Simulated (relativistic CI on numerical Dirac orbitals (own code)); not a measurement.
# Og: sensitivity of the levels to the model

Base calculation: Dirac-Coulomb-Breit CI, separate exchange-only KLI orbitals for each configuration, a model potential for QED, valence Slater integrals scaled by 0.85, P86 correlation energy added to each configuration.

Configurations in the expansion (outside the closed core [Rn] 5f14 6d10 7s2): 7p⁶, 7p⁵7d, 7p⁵8s, 7p⁵9s, 7p⁵9p, 7p⁵8d, 7p⁵8p, 7p⁵10s, 7p⁵6f, 7p⁵10p, 7p⁵9d, 7p⁵7f, 7p⁵5g, 7p⁵10d. Double excitations out of closed p, d and f shells are left out; levels of such configurations are missing from the list, as are those of other unlisted configurations, and high levels can miss mixing partners.

Variants: (1) valence Slater integrals scaled by 0.75; (2) Slater integrals left unscaled; (3) configuration mixing switched off; (4) one mean potential for all configurations. Shifts of the energy above 7p⁶ ¹S0, in cm⁻¹, for the lowest level and the first level of each name with at least 55 % of one term (blank where a level changes its place among those of its configuration and J or its character, or is not in the variant):

```
     Level     Base    Δ(1)    Δ(2)    Δ(3)     Δ(4)
   7p⁶ ¹S0      0.0     0.0     0.0     0.0      0.0
7p⁵8s ³P°2  33068.4  +166.7  -263.8  +254.8  +1003.1
7p⁵8s ¹P°1  36527.3  -214.2  +282.4  +811.2  +1138.7
 7p⁵8p ³D3  51920.9   -14.3   +21.1    +2.9  +2251.8
 7p⁵8p ¹P1  52094.6   -49.4   +78.5    -1.9  +2250.0
 7p⁵8p ³P2  52703.5  -104.2  +156.6   -28.8  +2324.4
7p⁵7d ³P°0  53280.4  +222.4  -337.3   +95.2  +1510.9
 7p⁵8p ¹S0  53684.3  -229.9  +344.4   +80.0  +2827.3
7p⁵7d ³P°1  53850.4  +112.6  -159.3   +39.3  +1659.8
7p⁵7d ³F°4  53937.8   +51.6   -77.4   +51.7  +1628.2
7p⁵7d ³D°3  55428.6  -114.6  +172.5   -15.2  +1812.4
7p⁵9s ³P°2  56199.5   -25.6   +44.6  -102.7  +2405.5
 7p⁵9p ³D3  61397.7   -26.6   +39.9   -67.5  +2629.1
 7p⁵9p ¹P1  61450.0   -35.3   +54.4   -67.5  +2625.3
7p⁵8d ³P°0  61483.6   +93.3  -141.6   -32.6  +2465.8
7p⁵8d ³F°4  61635.5   +15.0   -22.5   -39.6  +2584.4
 7p⁵9p ³P2  61636.6   -58.2   +87.3   -39.6  +2667.3
7p⁵8d ³P°1  61739.9   +31.5   -42.3   -65.0  +2433.8
 7p⁵9p ¹S0  62038.5  -107.9  +161.8   -15.6  +3002.4
7p⁵8d ³D°3  62352.8   -62.9   +72.0   -35.2         
7p⁵8d ¹F°3  62428.4   -35.1   +74.9    -9.4         
 7p⁵6f ³D1  62627.4   -20.3   +30.5   -37.8  +2838.5
```

Correlation outside the listed configurations is missing or only estimated: errors of thousands of cm⁻¹ between configurations and terms are usual at this charge. Rates and lifetimes follow the computed energies and can be off by large factors. The fine structure of a lone outer electron comes out too small, for d and f at times inverted, and misplaced configurations move strength between like terms.

Ionisation energy from the two ground configurations alone: base 8.83 eV; valence Slater integrals scaled by 0.75 8.826 eV; Slater integrals left unscaled 8.836 eV.

LS names give the leading component of a level, which can be under half, so a name can repeat, a term be missing and a line seem to break the LS rules.

Timing: 5 timed runs behind this took 0.79 to 3 s of wall time each (median 3 s), on one thread of Arm Neoverse V2. The hosts were shared with other jobs.
